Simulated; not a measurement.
Harmonic frequencies (cm⁻¹) at PBE0-D4/def2-TZVP from the program: 57, 83, 174, 266, 316, 469, 482, 496, 571, 683, 716, 764, 866, 896, 933, 992, 1098, 1274, 1451, 1453, 1969, 2158, 2174, 3041, 3121, 3129, 3605.

Each molecule was computed in one conformer, which needn't be the lowest.

**Question.** Which molecule is it?
A. `[OH][Al]([OH])[CH]1B[SiH2]1`
B. `N[CH2][Zn][SiH3]`
C. `C[SiH2][Zn][NH2]`
D. `C[SiH2][NH][ZnH]`

**Answer.** D.

Wall times of runs on species here: PBE0-D4/def2-TZVP vibrational analysis (4 runs), 91 s to 4.9 min each. They ran on 4 threads of Intel Xeon Platinum 8488C or Intel Xeon at 2.5 GHz (where recorded). Some shared hosts; development build.
